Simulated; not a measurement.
The numbers below are computed, except where a source is named.
Q: Sg3.25+, 102.75 electrons, occupied as [Xe] 4f14 5d10 5f14 6s1.75 6p6 6d3 (fractional occupations, a model configuration). Level of theory: Dirac Kohn-Sham, LDA (Slater exchange, Perdew-Wang correlation), spin-unpolarised, spherical densities, finite nucleus; open shells are shared between the two j in proportion to 2j + 1; Fermi nuclear charge, rms radius 5.97 fm (estimated from 0.836 A^(1/3) + 0.57 fm) (a radial shooting solver on a logarithmic mesh with Libxc functionals). Some entries of the table are withheld. Estimate them.

| orbital | occ. | eigenvalue (eV) | <r> (bohr) | r(max) (bohr) |
|---|---|---|---|---|
| 1s1/2 | 2 | -165032.4 | 0.01089 | 0.006087 |
| 2s1/2 | 2 | -32682.67 | 0.04473 | 0.03847 |
| 2p1/2 | 2 | -31761.38 | 0.03524 | 0.02597 |
| 2p3/2 | 4 | -23799.12 | 0.04758 | 0.03693 |
| 3s1/2 | 2 | -8634.846 | 0.1177 | 0.1099 |
| 3p1/2 | 2 | -8192.342 | (1) | 0.1005 |
| 3p3/2 | 4 | -6291.869 | (2) | 0.1219 |
| 3d3/2 | 4 | -5594.449 | 0.1122 | 0.09253 |
| 3d5/2 | 6 | -5247.679 | 0.1184 | 0.09793 |
| 4s1/2 | 2 | -2403.597 | 0.2530 | 0.2433 |
| 4p1/2 | 2 | -2191.730 | 0.2489 | 0.2377 |
| 4p3/2 | 4 | -1662.326 | 0.2900 | 0.2776 |
| 4d3/2 | 4 | -1329.308 | 0.2822 | 0.2637 |
| 4d5/2 | 6 | -1239.045 | 0.2935 | 0.2743 |
| 4f5/2 | 6 | -800.1726 | 0.2738 | 0.2260 |
| 4f7/2 | 8 | -774.2634 | 0.2792 | 0.2306 |
| 5s1/2 | 2 | -607.4491 | 0.5063 | 0.4887 |
| 5p1/2 | 2 | -515.9572 | 0.5175 | 0.4953 |
| 5p3/2 | 4 | -370.7567 | 0.6017 | 0.5726 |
| 5d3/2 | 4 | -237.0202 | 0.6466 | 0.5983 |
| 5d5/2 | 6 | -215.9261 | 0.6739 | 0.6215 |
| 6s1/2 | 1.75 | -122.1540 | 1.080 | (3) |
| 6p1/2 | 2 | -92.2869 | 1.174 | 1.064 |
| 6p3/2 | 4 | -66.4930 | 1.418 | 1.270 |
| 5f5/2 | 6 | -63.6456 | 0.8484 | 0.6976 |
| 5f7/2 | 8 | -59.9070 | 0.8715 | 0.7122 |
| 6d3/2 | 1.2 | -33.7556 | 1.884 | 1.596 |
| 6d5/2 | 1.8 | -31.7504 | 1.982 | 1.682 |

A: 
(1) 3p1/2 <r> (bohr): 0.1093
(2) 3p3/2 <r> (bohr): 0.1313
(3) 6s1/2 r(max) (bohr): 0.9998

Timing: the calculation behind this took 0.27 s (wall time) on one thread (processor not recorded).
